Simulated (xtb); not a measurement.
Relaxation of [tetrachloroaluminate]− (intended: SMILES [Cl][Al-]([Cl])([Cl])[Cl]; positions of Al2 and Cl5 exchanged). Method: GFN2-xTB in xtb 6.7.1.

```bash
xtb start.xyz --gfn 2 --chrg -1 --uhf 0 --ohess vtight --cycles 600 --iterations 500
```

```xyz
5

Cl     0.103685    -2.113162     0.124575
Al     1.684172     0.850180     0.953354
Cl    -1.756569     0.676501     0.955009
Cl    -0.033298     0.592582    -2.030873
Cl     0.002040    -0.006036    -0.001996
```

Output:

```
   -------------------------------------------------
          |                Calculation Setup                |
           -------------------------------------------------

          program call               : xtb start.xyz --gfn 2 --chrg -1 --uhf 0 --ohess vtight --cycles 600 --iterations 500
          coordinate file            : start.xyz


           -------------------------------------------------
          |                 G F N 2 - x T B                 |
           -------------------------------------------------

        Reference                      10.1021/acs.jctc.8b01176
      * Hamiltonian:
        H0-scaling (s, p, d)           1.850000    2.230000    2.230000
        zeta-weighting                 0.500000
      * Dispersion:
        s8                             2.700000
        a1                             0.520000
        a2                             5.000000
        s9                             5.000000
      * Repulsion:
        kExp                           1.500000    1.000000
        rExp                           1.000000
      * Coulomb:
        alpha                          2.000000
        third order                    shell-resolved
        anisotropic                    true
        a3                             3.000000
        a5                             4.000000
        cn-shift                       1.200000
        cn-exp                         4.000000
        max-rad                        5.000000


          ...................................................
          :                      SETUP                      :
          :.................................................:
          :  # basis functions                  50          :
          :  # atomic orbitals                  45          :
          :  # shells                           15          :
          :  # electrons                        32          :
          :  max. iterations                   500          :
          :  Hamiltonian                  GFN2-xTB          :
          :  restarted?                      false          :
          :  GBSA solvation                  false          :
          :  PC potential                    false          :
          :  electronic temp.          300.0000000     K    :
          :  accuracy                    1.0000000          :
          :  -> integral cutoff          0.2500000E+02      :
          :  -> integral neglect         0.1000000E-07      :
          :  -> SCF convergence          0.1000000E-05 Eh   :
          :  -> wf. convergence          0.1000000E-03 e    :
          :  Broyden damping             0.4000000          :
          :  net charge                         -1          :
          :  unpaired electrons                  0          :
          ...................................................

 iter      E             dE          RMSdq      gap      omega  full diag
   1    -19.2663464 -0.192663E+02  0.860E+00    0.02       0.0  T
   2    -19.3017770 -0.354306E-01  0.595E+00    0.02       1.0  T
   3    -19.3081620 -0.638506E-02  0.441E+00    0.05       1.0  T
   4    -19.3026062  0.555585E-02  0.412E+00    0.06       1.0  T
   5    -19.3069661 -0.435990E-02  0.281E+00    0.05       1.0  T
   6    -19.3142093 -0.724326E-02  0.164E+00    0.04       1.0  T
   7    -19.3155625 -0.135320E-02  0.859E-01    0.02       1.0  T
   8    -19.3159417 -0.379165E-03  0.654E-01    0.02       1.0  T
   9    -19.3159974 -0.556737E-04  0.531E-01    0.02       1.0  T
  10    -19.3162030 -0.205666E-03  0.257E-01    0.02       1.0  T
  11    -19.3162286 -0.256183E-04  0.147E-01    0.02       1.0  T
  12    -19.3162296 -0.962030E-06  0.169E-01    0.02       1.0  T
  13    -19.3162306 -0.103956E-05  0.176E-01    0.02       1.0  T
  14    -19.3162478 -0.171185E-04  0.696E-02    0.02       1.0  T
  15    -19.3162545 -0.672966E-05  0.738E-02    0.02       1.0  T
  16    -19.3162661 -0.116114E-04  0.672E-02    0.03       1.0  T
  17    -19.3162774 -0.113074E-04  0.375E-02    0.03       1.2  T
  18    -19.3162827 -0.527409E-05  0.430E-02    0.04       1.0  T
  19    -19.3162858 -0.314389E-05  0.290E-02    0.04       1.5  T
  20    -19.3162862 -0.408666E-06  0.381E-02    0.04       1.2  T
  21    -19.3162881 -0.190748E-05  0.146E-02    0.05       3.1  T
  22    -19.3162888 -0.652866E-06  0.106E-02    0.05       4.2  T
  23    -19.3162889 -0.111391E-06  0.582E-03    0.05       7.7  T
  24    -19.3162890 -0.691134E-07  0.303E-03    0.05      14.8  T
  25    -19.3162890 -0.271971E-08  0.201E-03    0.05      22.3  T
  26    -19.3162890 -0.902265E-09  0.202E-03    0.05      22.2  T
  27    -19.3162890 -0.460884E-08  0.216E-04    0.05     206.9  T
  28    -19.3162890 -0.447571E-10  0.731E-05    0.05     612.1  T

   *** convergence criteria satisfied after 28 iterations ***

         #    Occupation            Energy/Eh            Energy/eV
      -------------------------------------------------------------
[...]
        27                          0.1261304               3.4322
       ...                                ...                  ...
        45                          1.3589160              36.9780
      -------------------------------------------------------------
                  HL-Gap            0.0501394 Eh            1.3644 eV
             Fermi-level           -0.1789796 Eh           -4.8703 eV

     #   Z          covCN         q      C6AA      α(0)
     1  17 Cl       0.278    -0.917   124.482    16.989
     2  13 Al       2.306     0.332   109.865    22.501
     3  17 Cl       0.770    -0.205   105.448    15.708
     4  17 Cl       0.770    -0.205   105.447    15.708
     5  17 Cl       1.047    -0.004    99.347    15.249

 Mol. C6AA /au·bohr⁶  :       2668.832006
 Mol. C8AA /au·bohr⁸  :     135009.197458
 Mol. α(0) /au        :         86.154690


Wiberg/Mayer (AO) data.
largest (>0.10) Wiberg bond orders for each atom

 ---------------------------------------------------------------------------
     #   Z sym  total        # sym  WBO       # sym  WBO       # sym  WBO
 ---------------------------------------------------------------------------
     1  17 Cl   0.130
     2  13 Al   3.983 --     5 Cl   1.448     3 Cl   1.223     4 Cl   1.223
     3  17 Cl   1.360 --     2 Al   1.223
     4  17 Cl   1.360 --     2 Al   1.223
     5  17 Cl   1.649 --     2 Al   1.448
 ---------------------------------------------------------------------------

Topologies differ in total number of bonds
Writing topology from bond orders to xtbtopo.mol

molecular dipole:
                 x           y           z       tot (Debye)
 q only:       -1.167       5.548      -0.846
   full:       -0.848       4.045      -0.615      10.621
molecular quadrupole (traceless):
                xx          xy          yy          xz          yz          zz
 q only:       24.394      17.236     -47.551      -0.012      12.147      23.157
  q+dip:       22.399      15.753     -42.538       0.982      11.028      20.139
   full:       23.524      16.627     -43.527       2.037      11.543      20.004

           -------------------------------------------------
          |                Geometry Summary                 |
           -------------------------------------------------

      molecular mass/u    :      168.7932888
   center of mass at/Å    :        0.0086610      -0.0433071       0.0063631
  moments of inertia/u·Å² :        0.2020433E+03   0.9122977E+03   0.1113622E+04
rotational constants/cm⁻¹ :        0.8343574E-01   0.1847821E-01   0.1513766E-01

 * 3 selected distances

     #   Z          #   Z                                           value/Å
     2  13 Al       3  17 Cl                                      2.0614865
     2  13 Al       4  17 Cl                                      2.0614938 (max)
     2  13 Al       5  17 Cl                                      2.0166801 (min)

 * 1 distinct bonds (by element types)

   Z      Z             #   av. dist./Å        max./Å        min./Å
  13 Al  17 Cl          3     2.0465535     2.0614938     2.0166801

           -------------------------------------------------
          |               Frequency Printout                |
           -------------------------------------------------
 projected vibrational frequencies (cm⁻¹)
eigval :       -0.00    -0.00    -0.00     0.00     0.00     0.00
eigval :       36.39    37.44   114.60   121.06   148.60   203.28
eigval :      355.10   526.45   642.72
 reduced masses (amu)
   1: 34.56   2: 34.58   3: 35.21   4: 34.99   5: 34.68   6: 34.24   7: 35.09   8: 35.11
   9: 35.38  10: 34.28  11: 34.13  12: 28.90  13: 35.40  14: 30.05  15: 29.78
 IR intensities (km·mol⁻¹)
   1:  7.04   2:  3.06   3:  7.05   4:  4.32   5:  0.86   6:  4.33   7:  6.07   8:  5.44
   9: 13.32  10:  6.36  11:163.61  12:  2.74  13:114.54  14:102.74  15: 17.37
 Raman intensities (Ä⁴*amu⁻¹)
   1:  0.00   2:  0.00   3:  0.00   4:  0.00   5:  0.00   6:  0.00   7:  0.00   8:  0.00
   9:  0.00  10:  0.00  11:  0.00  12:  0.00  13:  0.00  14:  0.00  15:  0.00
 output can be read by thermo (or use thermo option).
 writing <g98.out> molden fake output.
 recommended (thermochemical) frequency scaling factor: 1.0
           -------------------------------------------------
Molecule has the following symmetry elements: (sigma)
It seems to be the Cs point group
          |             Thermodynamic Functions             |
           -------------------------------------------------

cs  symmetry found (for desy threshold:  0.10E+00) used in thermo

          ...................................................
          :                      SETUP                      :
          :.................................................:
          :  # frequencies                           9      :
          :  # imaginary freq.                       0      :
          :  linear?                             false      :
          :  only rotor calc.                    false      :
          :  symmetry                               cs      :
          :  rotational number                       1      :
          :  scaling factor                  1.0000000      :
          :  rotor cutoff                   50.0000000 cm⁻¹ :
          :  imag. cutoff                  -20.0000000 cm⁻¹ :
          :.................................................:

    mode    ω/cm⁻¹     T·S(HO)/kcal·mol⁻¹    T·S(FR)/kcal·mol⁻¹   T·S(vib)
   ------------------------------------------------------------------------
       1     36.39    -1.62387 ( 21.91%)    -1.15049 ( 78.09%)    -1.25421
       2     37.44    -1.60699 ( 23.93%)    -1.14203 ( 76.07%)    -1.25329
       3    114.60    -0.95096 ( 96.50%)    -0.81079 (  3.50%)    -0.94605
       4    121.06    -0.91932 ( 97.17%)    -0.79454 (  2.83%)    -0.91579
       5    148.60    -0.80205 ( 98.73%)    -0.73383 (  1.27%)    -0.80118
       6    203.28    -0.62707 ( 99.64%)    -0.64102 (  0.36%)    -0.62712
   ------------------------------------------------------------------------

   temp. (K)  partition function   enthalpy   heat capacity  entropy
                                   cal/mol     cal/K/mol   cal/K/mol   J/K/mol
 298.15  VIB   866.                 3154.918     13.674     21.567
         ROT  0.109E+07              888.752      2.981     30.615
         INT  0.948E+09             4043.671     16.655     52.182
         TR   0.212E+28             1481.254      4.968     41.260
         TOT                        5524.9247    21.6227    93.4417   390.9599

       T/K    H(0)-H(T)+PV         H(T)/Eh          T*S/Eh         G(T)/Eh
   ------------------------------------------------------------------------
    298.15    0.880453E-02    0.137838E-01    0.443971E-01   -0.306134E-01
   ------------------------------------------------------------------------

         :::::::::::::::::::::::::::::::::::::::::::::::::::::
         ::                  THERMODYNAMIC                  ::
         :::::::::::::::::::::::::::::::::::::::::::::::::::::
         :: total free energy         -19.755971223251 Eh   ::
         ::.................................................::
         :: total energy              -19.725357864172 Eh   ::
         :: zero point energy           0.004979262268 Eh   ::
         :: G(RRHO) w/o ZPVE           -0.035592621347 Eh   ::
         :: G(RRHO) contrib.           -0.030613359079 Eh   ::
         :::::::::::::::::::::::::::::::::::::::::::::::::::::

optimized geometry written to: xtbopt.xyz


           -------------------------------------------------
          | TOTAL ENERGY              -19.725357864172 Eh   |
          | TOTAL ENTHALPY            -19.711574073920 Eh   |
          | TOTAL FREE ENERGY         -19.755971223251 Eh   |
          | GRADIENT NORM               0.000720002502 Eh/α |
          | HOMO-LUMO GAP               1.364362029290 eV   |
           -------------------------------------------------
```

The relaxation does not recover tetrahedral AlCl4−. It ends as AlCl3 with a chloride (Cl1, q = −0.917) lying beyond Cl5 and not bonded to Al. The final energy, gap and frequencies belong to this complex; the SCF iterations at the top are those of the starting geometry. xtb reports convergence, but the final gradient norm is 0.00072 Eh/bohr, so the structure is only loosely converged.
